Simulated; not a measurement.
`C#[C][AlH][NH2]` + `C=N` → `C=[N][AlH][NH2]` + `C#C` at 700 K and 1 bar (ligand exchange at the Al–C bond).

Program: an electronic-structure code. Geometries: PBE0-D4/def2-TZVP. ΔE: electronic, gas phase. CBS: MP2 limit from def2 TZ/QZ plus the TZ coupled-cluster correction, frozen cores. This one scheme is used for every species. One conformer a species, not always the lowest.

| species | CCSD(T)/CBS energy (Eh) | H − E (kJ/mol) | S (J/(mol·K)) |
| --- | --- | --- | --- |
| `C#[C][AlH][NH2]` | -375.21570 | 200.4 | 411.2 |
| `C=N` | -94.52360 | 135.6 | 268.6 |
| `C=[N][AlH][NH2]` | -392.51195 | 232.9 | 431.2 |
| `C#C` | -77.22717 | 102.1 | 244.4 |

H − E and S are ideal-gas, rigid-rotor, harmonic terms from PBE0-D4/def2-TZVP, for one conformer and one mirror image of each species. 1 Eh = 2625.50 kJ/mol, R = 8.31446 J/(mol·K).

Task: By hand: ΔE, ΔH, ΔS and ΔG.

Result: ΔE = (-392.51195) + (-77.22717) − (-375.21570) − (-94.52360) = 0.00018 Eh = 0.5 kJ/mol. Δ(H − E) = 232.9 + 102.1 − 200.4 − 135.6 = -1.0, so ΔH = -0.5 kJ/mol. ΔS = 431.2 + 244.4 − 411.2 − 268.6 = -4.2 J/(mol·K). ΔG = -0.5 − 700 × (-4.2)/1000 = 2.4 kJ/mol.

Task: By hand: the equilibrium constant, and the temperature at which ΔG would vanish if ΔH and ΔS stayed fixed.

Result: log₁₀ K = −ΔG/(RT ln 10) = -0.2. ΔG = 0 at ΔH/ΔS = 119 K, though so small a ΔH makes that figure unsure.

TΔS isn't small against ΔH here. The sign of ΔG lies within the doubt. A doubt of 5 kJ/mol in ΔE shifts log₁₀ K by 0.4 here. Other conformers and mirror images would add mixing entropy, several J/(mol·K) or more a flexible species. These are equilibria of isolated gas molecules and say nothing of rates. Largest T1 diagnostic: 0.013 (customary marks: 0.02 for closed shells, 0.045 for open ones).

Wall-clock times of runs on species here (4 to 9 atoms): PBE0-D4/def2-TZVP relaxation (4 runs), 2.4 to 24 s each; PBE0-D4/def2-TZVP vibrational analysis (4 runs), 6 s to 2 min each. They ran on 2 threads of Arm Neoverse V1 (where recorded). Some hosts were shared, so the times are rough. The program was a development build.
